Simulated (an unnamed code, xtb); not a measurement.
Two isomers of C4H7BF2Se

We compare I, `FB(F)[C@@H]1CC[Se]C1`, a singlet, with II, `FB(F)[C@@H]1CCC[Se]1`, a singlet. Both are isolated molecules in the gas phase, relaxed with B3LYP/def2-SVP; each stands in its lowest conformer found.

Quicker runs give these differences E(II) − E(I): GFN2-xTB −1.5 kcal/mol; HF/STO-3G +0.1 kcal/mol (at GFN2-xTB geometries); r2SCAN-D4/def2-SVP −4.0 kcal/mol (at GFN2-xTB geometries).

Problem. Estimate which is lower in electronic energy at CCSD(T)/def2-SVP + ΔMP2/def2-TZVPP, and by roughly how much.

Solution. The CCSD(T)/def2-SVP + ΔMP2/def2-TZVPP calculation puts structure II lower, by 2.9 kcal/mol.

The same difference at several levels:

| level | geometry | E(II) − E(I) (kcal/mol) | departure from the last row (kcal/mol) | job, with rough time for the two |
| --- | --- | --- | --- | --- |
| GFN2-xTB | GFN2-xTB | −1.5 | +1.4 | optimisation |
| HF/STO-3G | GFN2-xTB | +0.1 | +3.0 | single point, 0.6 s |
| r2SCAN-D4/def2-SVP | GFN2-xTB | −4.0 | −1.1 | single point, 5.1 s |
| B3LYP/def2-SVP | B3LYP/def2-SVP | −3.3 | −0.4 | optimisation, 2 min |
| HF/def2-SVP | B3LYP/def2-SVP | −2.5 | +0.3 | part of the CCSD(T) run |
| MP2/def2-SVP | B3LYP/def2-SVP | −3.1 | −0.3 | part of the CCSD(T) run |
| CCSD(T)/def2-SVP | B3LYP/def2-SVP | −3.2 | −0.3 | single point |
| CCSD(T)/def2-SVP + ΔMP2/def2-TZVPP | B3LYP/def2-SVP | −2.9 |  | single point, 3.1 min |

As drawn, both hold the same kinds of bond in the same numbers.

HF/STO-3G finds them nearly level. The largest departure from CCSD(T)/def2-SVP + ΔMP2/def2-TZVPP is that of HF/STO-3G, 3.0 kcal/mol. The last row adds to CCSD(T) the change of the MP2 difference between the two basis sets, here +0.3 kcal/mol.

With thermal terms from frequencies at re-optimised GFN2-xTB minima (ideal gas, soft modes damped towards free rotors, one conformer each, 298.15 K, 1 atm): on the last row, ΔE + ΔZPE = −2.7, ΔH = −2.8, ΔG = −2.4 kcal/mol.

The correlated steps freeze 16 core orbitals; the filled d shell of Se is correlated, in a basis made for valence electrons. Run with the unnamed code, xtb 6.7.1; the last row on 4 threads of Arm Neoverse V2 on a shared host.
